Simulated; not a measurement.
Species: U I. Configuration: [Hg] 5f3 6p5 6d1 7s2 7p1 (not the ground configuration).

Calculated with a radial shooting solver on a logarithmic mesh with Libxc functionals: Dirac Kohn-Sham, PBE, spin-unpolarised, spherical densities, point nucleus; open shells fill j = l - 1/2 first.

Energy parts (Ry):
total: -56164.3618
kinetic: 68934.5935
electron-nucleus: -145063.3617
Hartree: 20921.3809
exchange-correlation: -956.9744

Orbitals (lengths in bohr, moments of r in powers of bohr; r(max) is where P^2 peaks; r(90%) holds 90 % of the orbital's charge):
| orbital | occ. | eigenvalue (Ry) | r(max) | r(90%) |
|---|---|---|---|---|
| 1s1/2 | 2 | -8514.030 | 0.008110 | 0.0253 |
| 2s1/2 | 2 | -1590.214 | 0.04851 | 0.0894 |
| 2p1/2 | 2 | -1532.949 | 0.03464 | 0.0775 |
| 2p3/2 | 4 | -1251.459 | 0.04358 | 0.0910 |
| 3s1/2 | 2 | -401.5879 | 0.1369 | 0.217 |
| 3p1/2 | 2 | -375.6599 | 0.1268 | 0.209 |
| 3p3/2 | 4 | -310.7981 | 0.1446 | 0.235 |
| 3d3/2 | 4 | -269.9319 | 0.1112 | 0.210 |
| 3d5/2 | 6 | -256.7814 | 0.1159 | 0.217 |
| 4s1/2 | 2 | -102.5244 | 0.3049 | 0.458 |
| 4p1/2 | 2 | -90.86099 | 0.3009 | 0.462 |
| 4p3/2 | 4 | -73.95254 | 0.3354 | 0.513 |
| 4d3/2 | 4 | -55.43416 | 0.3232 | 0.521 |
| 4d5/2 | 6 | -52.32664 | 0.3331 | 0.536 |
| 4f5/2 | 6 | -27.99635 | 0.2835 | 0.546 |
| 4f7/2 | 8 | -27.18696 | 0.2878 | 0.554 |
| 5s1/2 | 2 | -22.97558 | 0.6342 | 0.943 |
| 5p1/2 | 2 | -18.45887 | 0.6529 | 0.990 |
| 5p3/2 | 4 | -14.46578 | 0.7248 | 1.10 |
| 5d3/2 | 4 | -7.87460 | 0.7841 | 1.26 |
| 5d5/2 | 6 | -7.28304 | 0.8078 | 1.31 |
| 6s1/2 | 2 | -3.76855 | 1.349 | 2.08 |
| 6p1/2 | 2 | -2.45273 | 1.471 | 2.34 |
| 6p3/2 | 3 | -1.77963 | 1.659 | 2.68 |
| 5f5/2 | 3 | -0.53384 | 1.050 | 2.29 |
| 5f7/2 | 0 | -0.46996 | 1.071 | 2.36 |
| 7s1/2 | 2 | -0.40878 | 3.329 | 5.50 |
| 6d3/2 | 1 | -0.34538 | 2.234 | 4.35 |
| 6d5/2 | 0 | -0.29871 | 2.339 | 4.61 |
| 7p1/2 | 1 | -0.17930 | 4.090 | 7.18 |
| 7p3/2 | 0 | -0.12117 | 4.715 | 8.44 |

The highest occupied level is 7p1/2 at -2.440 eV. The configuration is held as typed, so some empty levels lie below it. Summed over all electrons, <r^2> = 117.3 bohr^2, which gives a Langevin (diamagnetic) susceptibility term of -92.9 x 10^-6 cm^3/mol. The density falls to 0.001 e/bohr^3 at r = 5.59 bohr.

The run behind this took 0.26 s on one thread (processor not recorded).
